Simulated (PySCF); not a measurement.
Electron correlation in Th (thorium, neutral)

[Rn] 6d2 7s2, high-spin 3F determinant. Computed with PySCF 2.14 in cc-pVDZ-X2C (9s8p6d4f1g, 100 functions), with the spin-free X2C one-electron Hamiltonian (Gaussian nucleus). Frozen: [Kr] 4d10 4f14; 30 electrons correlated.

| level | correlation energy (mhartree) |
| --- | --- |
| CCSD | -596.15 |
| (T) | -20.36 |
| CCSD(T) | -616.51 |

Diagnostics: T1 = 0.015, D1 = 0.0980, largest double amplitude 0.059.

Question: Is a single reference adequate?

Answer: Yes, within this model without spin-orbit coupling: T1 lies below 0.03 and no double amplitude reaches 0.07.

This basis was not built for core-valence correlation, so the inner-shell part is incomplete.
